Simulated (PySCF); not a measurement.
The same groups moved round the core (naphthalene chloro+silyl). All species are isolated molecules in the gas phase. Strings in code marks are SMILES.

The dipole moment from two functionals at the same geometries (PBE0-D4/def2-SVP), both in PySCF: PBE-D3(BJ)/def2-TZVP and PBE0-D4/def2-TZVP. 

| species | PBE-D3(BJ)/def2-TZVP (D) | PBE0-D4/def2-TZVP (D) |
|---|---|---|
| `[SiH3]c1cc(Cl)cc2ccccc12` | 1.68 | 1.78 |
| `c12c(cccc2)c(ccc1[SiH3])Cl` | 0.63 | 0.71 |
| `c12cc([SiH3])ccc1c(Cl)ccc2` | 1.16 | 1.27 |
| `[SiH3]c1ccc2cc(Cl)ccc2c1` | 0.55 | 0.73 |
| `[SiH3]c1ccc2ccc(Cl)cc2c1` | 1.30 | 1.39 |
| `c1c(c2cc([SiH3])ccc2cc1)Cl` | 1.91 | 1.99 |
| `[SiH3]c1ccc2ccccc2c1Cl` | 1.97 | 2.04 |
| `c1c(c2cccc(Cl)c2cc1)[SiH3]` | 0.41 | 0.55 |
| `c1c(cc2c(c(ccc2)[SiH3])c1)Cl` | 1.25 | 1.40 |
| `[SiH3]c1cccc2cccc(Cl)c12` | 2.41 | 2.51 |

Over these rows, drawn at random from the members with no instability flagged (it was tested for open shells, ions and some series alone), PBE minus PBE0-D4: mean -0.11 D, from -0.18 D to -0.07 D.
